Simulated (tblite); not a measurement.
Parent: `[F:1][C:2]([F:3])([F:4])[CH2:5][S:6][SiH2:7][SiH3:8]` with C2–C5–S6–Si7 73°, C5–S6–Si7–Si8 159°, C2H7F3SSi2.

The geometries are computed with GFN2-xTB (gas phase). One conformer each, not checked by frequencies here.

```tsv
coordinate of the parent	value
F1–C2	1.347 Å
C2–F3	1.343 Å
C2–F4	1.334 Å
C2–C5	1.513 Å
C5–S6	1.815 Å
S6–Si7	2.180 Å
Si7–Si8	2.311 Å
F1–C2–F3	105.8°
F1–C2–F4	106.6°
F1–C2–C5	110.8°
F3–C2–F4	106.7°
F3–C2–C5	112.7°
F4–C2–C5	113.8°
C2–C5–S6	112.9°
C5–S6–Si7	103.1°
S6–Si7–Si8	106.1°
```

Q: How does the shared frame change in `[F:1][C:2]([F:3])([F:4])[CH2:5][O:6][SiH2:7][SiH3:8]` with C2–C5–O6–Si7 -89°, C5–O6–Si7–Si8 -179°, C2H7F3OSi2? Atoms pair as F1 = F3, C2 = C2, F3 = F4, F4 = F1, C5 = C5 (parent first).

A: 
| parent | relative | value in the relative | change |
| --- | --- | --- | --- |
| F1–C2 | F3–C2 | 1.339 Å | -0.008 |
| C2–F3 | C2–F4 | 1.343 Å | 0.000 |
| C2–F4 | C2–F1 | 1.335 Å | +0.001 |
| C2–C5 | C2–C5 | 1.525 Å | +0.012 |
| F1–C2–F3 | F3–C2–F4 | 106.6° | +0.8 |
| F1–C2–F4 | F3–C2–F1 | 106.9° | +0.3 |
| F1–C2–C5 | F3–C2–C5 | 112.5° | +1.7 |
| F3–C2–F4 | F4–C2–F1 | 106.9° | +0.2 |
| F3–C2–C5 | F4–C2–C5 | 111.1° | -1.6 |
| F4–C2–C5 | F1–C2–C5 | 112.6° | -1.2 |

Of the parent's bonds, C2–C5 changes most (+0.012 Å). Bonds of the relative outside the shared frame: C5–O6 1.375, O6–Si7 1.646, Si7–Si8 2.295 Å. Point group C1 → C1.

Q: How does the shared frame change in `[F:1][CH:2]([F:3])[CH2:4][S:5][SiH2:6][SiH3:7]` with F1–C2–C4–S5 -79°, C2–C4–S5–Si6 78°, C4–S5–Si6–Si7 160°, C2H8F2SSi2? Atoms pair as F1 = F3, C2 = C2, F3 = F1, C5 = C4, S6 = S5, Si7 = Si6, Si8 = Si7 (parent first).

A: 
```tsv
parent	relative	value in the relative	change
F1–C2	F3–C2	1.357 Å	+0.010
C2–F3	C2–F1	1.356 Å	+0.013
C2–C5	C2–C4	1.515 Å	+0.002
C5–S6	C4–S5	1.815 Å	0.000
S6–Si7	S5–Si6	2.176 Å	-0.004
Si7–Si8	Si6–Si7	2.310 Å	-0.001
F1–C2–F3	F3–C2–F1	105.8°	0.0
F1–C2–C5	F3–C2–C4	110.4°	-0.4
F3–C2–C5	F1–C2–C4	111.3°	-1.4
C2–C5–S6	C2–C4–S5	111.5°	-1.4
C5–S6–Si7	C4–S5–Si6	102.3°	-0.8
S6–Si7–Si8	S5–Si6–Si7	106.8°	+0.7
```

Of the parent's bonds, C2–F3 changes most (+0.013 Å). Point group C1 → C1.

Q: How does the shared frame change in `[CH3:1][CH2:2][SiH2:3][SiH2:4][S:5][CH2:6][C:7]([F:8])([F:9])[F:10]` with C1–C2–Si3–Si4 -177°, C2–Si3–Si4–S5 -173°, Si3–Si4–S5–C6 162°, Si4–S5–C6–C7 80°, C4H11F3SSi2? Atoms pair as F1 = F8, C2 = C7, F3 = F9, F4 = F10, C5 = C6, S6 = S5, Si7 = Si4, Si8 = Si3 (parent first).

A: 
| parent | relative | value in the relative | change |
| --- | --- | --- | --- |
| F1–C2 | F8–C7 | 1.348 Å | +0.001 |
| C2–F3 | C7–F9 | 1.342 Å | -0.001 |
| C2–F4 | C7–F10 | 1.334 Å | 0.000 |
| C2–C5 | C7–C6 | 1.513 Å | 0.000 |
| C5–S6 | C6–S5 | 1.816 Å | +0.001 |
| S6–Si7 | S5–Si4 | 2.175 Å | -0.005 |
| Si7–Si8 | Si4–Si3 | 2.312 Å | +0.001 |
| F1–C2–F3 | F8–C7–F9 | 105.8° | 0.0 |
| F1–C2–F4 | F8–C7–F10 | 106.5° | -0.1 |
| F1–C2–C5 | F8–C7–C6 | 110.8° | 0.0 |
| F3–C2–F4 | F9–C7–F10 | 106.8° | +0.1 |
| F3–C2–C5 | F9–C7–C6 | 112.9° | +0.2 |
| F4–C2–C5 | F10–C7–C6 | 113.6° | -0.2 |
| C2–C5–S6 | C7–C6–S5 | 112.4° | -0.5 |
| C5–S6–Si7 | C6–S5–Si4 | 102.9° | -0.2 |
| S6–Si7–Si8 | S5–Si4–Si3 | 104.9° | -1.2 |

Of the parent's bonds, S6–Si7 changes most (-0.005 Å). Bonds of the relative outside the shared frame: C1–C2 1.523, C2–Si3 1.904 Å. Point group C1 → C1.

Timing: 4 timed runs behind this (GFN2-xTB geometry optimisation; inputs of 15 to 21 atoms) took 0.62 to 2.6 s of wall time each, on one thread of Arm Neoverse N1. The hosts were shared, so the times are rough.
